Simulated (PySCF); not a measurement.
**Th⁶⁷⁺: ionisation energy**

Th⁶⁷⁺ [Ar] 3d5 (6S) → Th⁶⁸⁺ [Ar] 3d4 (5D), as a difference of total energies. All numbers are calculated (PySCF 2.14, scalar relativity by spin-free X2C-1e, in an uncontracted even-tempered set (17 s from 20 bohr⁻², ratio 2.5; 13 p from 26 bohr⁻², ratio 2.5; 7 d from 26 bohr⁻², ratio 2.5; 4 f from 99 bohr⁻², ratio 2.7; 3 g from 150 bohr⁻², ratio 2.7)). Correlated levels: outer shells: [Ne] frozen; virtual orbitals above 40 to 60 times the deepest correlated orbital energy dropped. The calculations carry no spin-orbit coupling.

```json
{"method": "UHF", "ionisation energy (eV)": "7924.6"}
{"method": "LDA", "ionisation energy (eV)": "7918.1"}
{"method": "PBE", "ionisation energy (eV)": "7917.8"}
{"method": "PBE0", "ionisation energy (eV)": "7920.0"}
{"method": "r2SCAN", "ionisation energy (eV)": "7921.1"}
{"method": "BLYP", "ionisation energy (eV)": "7917.7"}
{"method": "SCS-MP2 (outer shells)", "ionisation energy (eV)": "7924.3"}
```

Estimate what MP2 (outer shells) gives.

7924.8 eV, closest to UHF among the rows shown.

Estimate what TPSS gives.

7916.3 eV, closest to BLYP among the rows shown.

Spin-orbit coupling is strong in these open shells (close to jj coupling). The scalar numbers leave it out and a first-order estimate fails, so it can dominate the gap to the real levels.

Breit and QED terms and the two-electron picture change are absent.

For comparison: 7810 ± 40 eV (theoretical estimate listed by NIST; NIST Atomic Spectra Database, ionization energies).
